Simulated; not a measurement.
# One step, two centres

1,2-elimination, with the central atom changed down its group and all else kept; in the first member these bonds form or tighten: H–O; these break or loosen: B–O, H–S.

Gas-phase electronic energies, without zero-point energy, by CCSD(T) at an estimated basis limit (MP2 extrapolated from triple and quadruple zeta, plus CCSD(T) − MP2 in triple zeta); the program, def2-TZVPP and QZVPP, frozen cores, on PBE0-D4/def2-TZVP structures. Extrapolation: Hartree–Fock as exp(−7.88 √X), correlation as X^−2.97. All energies, in kJ/mol, count from the reactant; the end structure is reached by relaxing down from the saddle. Brackets give SMILES, or, where every atom is bracketed, only which atoms are joined. Steps whose reference was doubtful or whose search ended elsewhere are left out.

| reactants | products | saddle | end structure |
| --- | --- | --- | --- |
| C₂H₇BOS ([CH3][O][B]([CH3])[SH]) | CH₃BS ([CH3][B][S]) + CH₄O ([CH3][OH]), still joined by a dative B–O bond | 176.1 | 148.9 |
| C₂H₇AlOS ([CH3][O][Al]([CH3])[SH]) | CH₃AlS ([CH3][Al][S]) + CH₄O ([CH3][OH]), still joined by a dative Al–O bond | ? | 119.0 |

(1) What is the height of the saddle for C₂H₇AlOS ([CH3][O][Al]([CH3])[SH])? (To be estimated.)

T1 diagnostic: at most 0.015.

For scale, one of the runs: CCSD(T)/def2-TZVPP, 275 basis functions, launched by `dft run in.yaml --threads 8 --pin off --events-out ev --progress --plain --max-ram 19148MiB`. Hardware: 8 CPU threads of a Oxide Virtual Turin-like, shared host. Wall time 60 s; peak host memory 7.2 GiB.

## Answers

(1) The calculation gives: 142.4 kJ/mol relative to the reactant, the lower of the two.
